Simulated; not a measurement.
Results at the PBE0-D4/def2-TZVP geometry: HOMO–LUMO gap (PBE/def2-TZVPP) 4.67 eV; LUMO energy (ωB97M-V/def2-TZVPP) 1.29 eV; HOMO–LUMO gap (PBE0/def2-TZVPP) 6.85 eV.

Each molecule was computed in one conformer, which needn't be the lowest.

Question: Which molecule gave them?
A. `[NH2][Al]1[CH]=[C]1S`
B. `B[SiH](C)CO`
C. `B[SiH2]OCC`
D. `COB(C)[SiH3]`

Answer: D. The others give `[NH2][Al]1[CH]=[C]1S`: 3.76, 0.77, 5.62; `B[SiH](C)CO`: 2.38, -0.52, 4.84; `B[SiH2]OCC`: 2.82, -0.45, 5.21.

Wall-clock times of runs on species here: PBE0-D4/def2-TZVP vibrational analysis (4 runs), 1.9 to 3.8 min each. They ran on 2 to 4 threads of various AMD EPYC, Arm Neoverse and Intel Xeon processors (where recorded). Some shared hosts; development build.
